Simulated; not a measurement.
# Reading a saddle point

A first-order saddle point of CH5AlBrF, closed shell, PBE0-D4/def2-TZVP, with one imaginary mode of 283i cm⁻¹:

```csv
atom,x (Å),y (Å),z (Å)
Al1,-0.6474,-0.0298,-0.3521
Br2,0.3809,2.5116,-0.5860
C3,0.4788,-0.9202,0.9441
F4,-2.2509,0.2574,-0.0725
H5,0.1875,1.4533,-1.6302
H6,-0.2579,0.0415,-1.9300
H7,1.5351,-0.8448,0.6747
H8,0.3477,-0.4864,1.9389
H9,0.2263,-1.9827,1.0130
```

Program: an electronic-structure code. Basis: def2-TZVPP and def2-QZVPP. Cores are frozen in the correlated methods. Filled d shells of the heavier atoms are correlated. The def2 sets are not built for correlating such inner shells, so the correlated values are less sure here. Extrapolation: Hartree–Fock as exp(−7.88 √X), correlation as X^−2.97.

Task: Which contacts change along the imaginary mode, and what lies on either side? (Judge from chemistry; the calculation decides.)

Result: By the calculation: The step is CH₃AlBrF ([CH3][Al]([F])[Br]) + H₂ → CH₄AlF ([CH3][AlH][F]) + HBr (still joined by a long Al–Br bond), with the molecules in contact on both sides. Shortening one way: Al1–H6, Br2–H5; lengthening the same way: Al1–Br2, H5–H6.
| pair | one side (Å) | saddle (Å) | other side (Å) |
| --- | --- | --- | --- |
| Al1–H6 | 2.35 | 1.63 | 1.58 |
| Br2–H5 | 3.17 | 1.50 | 1.43 |
| Al1–Br2 | 2.26 | 2.75 | 2.83 |
| H5–H6 | 0.75 | 1.51 | 3.73 |

Task: Which side is lower, and how far does the saddle lie above each? (To be estimated.)

Result: Computed: The side with Al1–Br2, H5–H6 short is lower by 1.337 eV; the saddle lies 1.584 eV above it and 0.246 eV above the other (CCSD(T) at an estimated basis limit (MP2 extrapolated from triple and quadruple zeta, plus CCSD(T) − MP2 in triple zeta); electronic energies).

T1 diagnostic: at most 0.010.

Labels in which every atom is bracketed show which atoms are joined, not bond orders.

For scale, one of the runs: CCSD(T)/def2-TZVPP, 222 basis functions, launched by `dft run in.yaml --threads 4 --pin off --events-out ev --progress --plain --max-ram 9574MiB`. The run took 41 s on 4 CPU threads of an AMD EPYC 9R45 (shared host), with 3.5 GiB of host memory at its peak.
